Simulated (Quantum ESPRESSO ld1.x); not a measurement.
Species: Fr21+. Configuration: [Kr] 4d10 4f14 5s2 5p4. Method: non-relativistic Kohn-Sham, LDA (Slater exchange, VWN5 correlation), spin-unpolarised, spherical densities, point nucleus; relativity is left out, which matters for an element this heavy; computed with ld1.x of Quantum ESPRESSO 7.5.

Normalised radial functions P(r) = r R(r), r in bohr:

| r | 3d | 4p |
|---|---|---|
| 0.0008606 | 0.0000 | 0.0024 |
| 0.001284 | 0.0001 | 0.0053 |
| 0.0019 | 0.0002 | 0.0113 |
| 0.002834 | 0.0008 | 0.0242 |
| 0.004228 | 0.0024 | 0.0505 |
| 0.006308 | 0.0075 | 0.1026 |
| 0.009336 | 0.0223 | 0.1962 |
| 0.01393 | 0.0650 | 0.3539 |
| 0.02078 | 0.1783 | 0.5697 |
| 0.031 | 0.4474 | 0.7558 |
| 0.04587 | 0.9727 | 0.6842 |
| 0.06843 | 1.7923 | 0.0822 |
| 0.1021 | 2.5505 | -0.8508 |
| 0.1523 | 2.5279 | -0.9791 |
| 0.2254 | 1.5405 | 0.4351 |
| 0.3362 | 0.4680 | 1.8236 |
| 0.5016 | 0.0548 | 1.3880 |
| 0.7483 | 0.0017 | 0.3733 |
| 1.107 | 0.0000 | 0.0307 |
| 1.652 | 0.0000 | 0.0004 |
| 2.465 | 0.0000 | 0.0000 |

3d: eigenvalue -3501.9 eV, 0 radial nodes, <r> = 0.150 bohr, 90 % of the charge inside 0.232 bohr. 4p: eigenvalue -1243.4 eV, 2 radial nodes at r = 0.0710, 0.205 bohr, <r> = 0.392 bohr, 90 % of the charge inside 0.565 bohr.

The calculation behind this took 1.1 s of wall time on one thread (processor not recorded).
